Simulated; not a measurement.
The numbers below are computed, except where a source is named.
Species: Ar+. Configuration: [Ne] 3s2 3p4.5 3d0.5 (fractional occupations, a model configuration).

Level of theory: Dirac Kohn-Sham, BP86, spin-unpolarised, spherical densities, finite nucleus; open shells fill j = l - 1/2 first; Fermi nuclear charge, rms radius 3.4274 fm (a radial shooting solver on a logarithmic mesh with Libxc functionals).

Energy parts (eV):
part                      energy
total                 -14382.739
kinetic                14470.675
electron-nucleus      -34075.914
Hartree                 6054.254
exchange-correlation    -831.754

Orbitals (lengths in bohr, moments of r in powers of bohr; <r^-3> diverges for s and p1/2; r(max) is where P^2 peaks):
orbital  occ.  eigenvalue (eV)      <r>  <r^-3>   r(max)  small-component weight
1s1/2       2        -3138.755  0.08570       -  0.05604                4.12e-03
2s1/2       2        -313.5999   0.4137       -   0.3385                6.62e-04
2p1/2       2        -248.0550   0.3747       -   0.2794                6.41e-04
2p3/2       4        -245.8142   0.3770   125.6   0.2812                6.36e-04
3s1/2       2         -38.4861    1.358       -    1.158                1.17e-04
3p1/2       2         -23.9090    1.526       -    1.247                9.40e-05
3p3/2     2.5         -23.7036    1.534   11.60    1.253                9.32e-05
3d3/2     0.5          -4.9724    2.820  0.3950    1.795                3.21e-05
3d5/2       0          -4.9661    2.824  0.3925    1.797                3.21e-05
4s1/2       0          -6.5662    4.230       -    3.646                1.66e-05
4p1/2       0          -4.2939    5.366       -    4.634                1.09e-05
4p3/2       0          -4.2769    5.385  0.9614    4.653                1.08e-05

The highest occupied level is 3d3/2 at -4.972 eV. The configuration is held as typed, so some empty levels lie below it. The density falls to 0.001 e/bohr^3 at r = 3.61 bohr. Summed over all electrons, <r^2> = 23.40 bohr^2, which gives a Langevin (diamagnetic) susceptibility term of -18.5 x 10^-6 cm^3/mol.

The calculation behind this took 0.09 s of wall time on one thread of Arm Neoverse V2. The host was shared, so the time is rough.
